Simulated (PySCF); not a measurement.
Isomers of C2H8OSi. Computed with PBE0-D3(BJ)/def2-SVP geometry optimisation, gas phase in PySCF. Energies are electronic, without zero-point or thermal terms, for one conformer each. No frequencies were run at this level. Point groups hold within 0.08 Å.

Question: Order them by energy at this level, lowest first, and give relative energies in kJ/mol.
A. `[CH3:1][O:2][SiH2:3][CH3:4]` with C1–O2–Si3–C4 180°
B. `[OH:1][CH2:2][CH2:3][SiH3:4]` with H–O1–C2–C3 -61°, O1–C2–C3–Si4 -46°
C. `[CH3:1][SiH:2]([CH3:3])[OH:4]` with C1–Si2–O4–H 64° (dimethylsilanol)

Answer: C (0.0), A (87.5), B (196.2).

As drawn, the lowest has an Si–O bond, which the highest lacks.

```json
{"SMILES": "C[SiH](C)O", "E (Eh)": "-445.29933", "E rel (kJ/mol)": "0.0", "dipole (D)": "1.14", "point group": "–", "A, B, C (MHz)": "6018, 5432, 3352"}
{"SMILES": "CO[SiH2]C", "E (Eh)": "-445.26600", "E rel (kJ/mol)": "87.5", "dipole (D)": "0.32", "point group": "Cs", "A, B, C (MHz)": "16992, 3054, 2763"}
{"SMILES": "OCC[SiH3]", "E (Eh)": "-445.22459", "E rel (kJ/mol)": "196.2", "dipole (D)": "1.97", "point group": "C1", "A, B, C (MHz)": "10540, 3439, 2878"}
```

Question: How do the relative energies change in single points at PBE0/pcSseg-1 (no added dispersion term) on the same geometries?

Answer: 
| SMILES | PBE0-D3(BJ)/def2-SVP (kJ/mol) | PBE0/pcSseg-1 (kJ/mol) | shift |
| --- | --- | --- | --- |
| C[SiH](C)O | 0.0 | 0.0 | 0.0 |
| CO[SiH2]C | 87.5 | 91.4 | +3.9 |
| OCC[SiH3] | 196.2 | 205.4 | +9.2 |

Each column counts from its own lowest isomer. The order is unchanged; the largest shift is 9.2 kJ/mol.

Wall-clock times with 12 atoms in the input: PBE0/pcSseg-1 NMR shielding (3 runs), 7.2 to 7.5 s each; PBE0-D3(BJ)/def2-SVP geometry optimisation (3 runs), 14 to 23 s each. They ran on one thread (processor not recorded). This isn't a like-for-like benchmark.
